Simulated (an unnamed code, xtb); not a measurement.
One start, two levels: SiCF4, start arrangement: two intended bridges, folded.

```xyz
6

Si    -0.0521    -0.8010    -0.5930
C      0.5709     0.5196     0.7970
F     -0.5712    -1.9015    -1.7514
F      0.9819     1.3908     1.7140
F      0.1798     0.9692    -0.9168
F     -1.1095    -0.1771     0.7501
```
Charge 0, spin multiplicity 1.

With GFN2-xTB in xtb 6.7.1 the first stationary point (minimum) lies 604.8 kJ/mol below the start; the network of the start is kept, and the end is three-dimensional, 5 bonds (1 C with 2 neighbours, 4 F with 1 neighbour, 1 Si with 4 neighbours), SMILES F[C][Si](F)(F)F; point group Cs.

**Question.** What does PBE-D3(BJ)/def2-TZVP, restricted as run in the unnamed code give from the same start?

**Answer.** A different structure: the first stationary point (very flat minimum (lowest mode 14 cm⁻¹; its symmetry is not resolved)) lies 374.7 kJ/mol below the start; it ends as a complex of F2Si + CF2 (closest contact F5···F6 3.3 Å); point group C1.
Distances (Å): Si1–F3 1.625, Si1–F6 1.626, C2–F4 1.311, C2–F5 1.328; angles (°): F3–Si1–F6 101.0, F4–C2–F5 104.6; closest contact between the pieces: F5···F6 3.26. GFN2-xTB: The multiplicity was held at 1; other spin states were not compared, and one may lie lower.
PBE-D3(BJ): Another start of this set ends 138.6 kJ/mol lower at this level (F[C][Si](F)(F)F; Cs).
PBE-D3(BJ): Distances between the pieces and their soft modes are only loosely converged. Bonds are judged by distance (1.2 times the sum of covalent radii, 1.32 for bridging hydrogen, 1.5 where pieces are held stiffly; atoms across a flat four-ring of two O, N, S or halogen bridges, and doubly bridged s-block atoms, are not joined).
